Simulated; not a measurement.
All-electron atom: neutral copernicium in [Rn] 5f14 6d10 7s1 7p1 (a chosen configuration; the ground configuration is not known).

All-electron calculation, Dirac Kohn-Sham, BLYP, spin-unpolarised, spherical densities, finite nucleus; open shells fill j = l - 1/2 first; Fermi nuclear charge, rms radius 6.07 fm (estimated from 0.836 A^(1/3) + 0.57 fm). Program: a radial shooting solver on a logarithmic mesh with Libxc functionals.

Energy parts (hartree):
total: -47357.5474
kinetic: 67581.3994
electron-nucleus: -131133.8279
Hartree: 16899.8725
exchange-correlation: -704.9913

Orbitals (lengths in bohr, moments of r in powers of bohr):
| orbital | occ. | eigenvalue (hartree) | <r^4> |
|---|---|---|---|
| 1s1/2 | 2 | -7031.959 | 6.254e-08 |
| 2s1/2 | 2 | -1428.344 | 7.490e-06 |
| 2p1/2 | 2 | -1393.108 | 3.884e-06 |
| 2p3/2 | 4 | -994.6415 | 0.00001172 |
| 3s1/2 | 2 | -382.3226 | 0.0002703 |
| 3p1/2 | 2 | -364.6841 | 0.0002171 |
| 3p3/2 | 4 | -268.4095 | 0.0004808 |
| 3d3/2 | 4 | -240.3332 | 0.0002890 |
| 3d5/2 | 6 | -223.8782 | 0.0003532 |
| 4s1/2 | 2 | -108.9196 | 0.005083 |
| 4p1/2 | 2 | -100.2151 | 0.004879 |
| 4p3/2 | 4 | -72.81255 | 0.009657 |
| 4d3/2 | 4 | -59.17133 | 0.009144 |
| 4d5/2 | 6 | -54.74479 | 0.01077 |
| 4f5/2 | 6 | -36.84067 | 0.008820 |
| 4f7/2 | 8 | -35.53935 | 0.009516 |
| 5s1/2 | 2 | -28.06973 | 0.07384 |
| 5p1/2 | 2 | -24.16782 | 0.08042 |
| 5p3/2 | 4 | -16.33135 | 0.1583 |
| 5d3/2 | 4 | -10.62397 | 0.2102 |
| 5d5/2 | 6 | -9.51487 | 0.2502 |
| 5f5/2 | 6 | -2.80031 | 0.5545 |
| 5f7/2 | 8 | -2.56816 | 0.6142 |
| 6s1/2 | 2 | -4.98510 | 1.307 |
| 6p1/2 | 2 | -3.58395 | 1.754 |
| 6p3/2 | 4 | -1.97172 | 4.244 |
| 6d3/2 | 4 | -0.41211 | 18.16 |
| 6d5/2 | 6 | -0.29364 | 27.83 |
| 7s1/2 | 1 | -0.37295 | 73.14 |
| 7p1/2 | 1 | -0.12450 | 286.1 |
| 7p3/2 | 0 | -0.03989 | 1894 |

The highest occupied level is 7p1/2 at -3.388 eV. The density falls to 0.001 e/bohr^3 at r = 4.51 bohr.

The calculation behind this took 0.26 s (wall time) on one thread (processor not recorded).
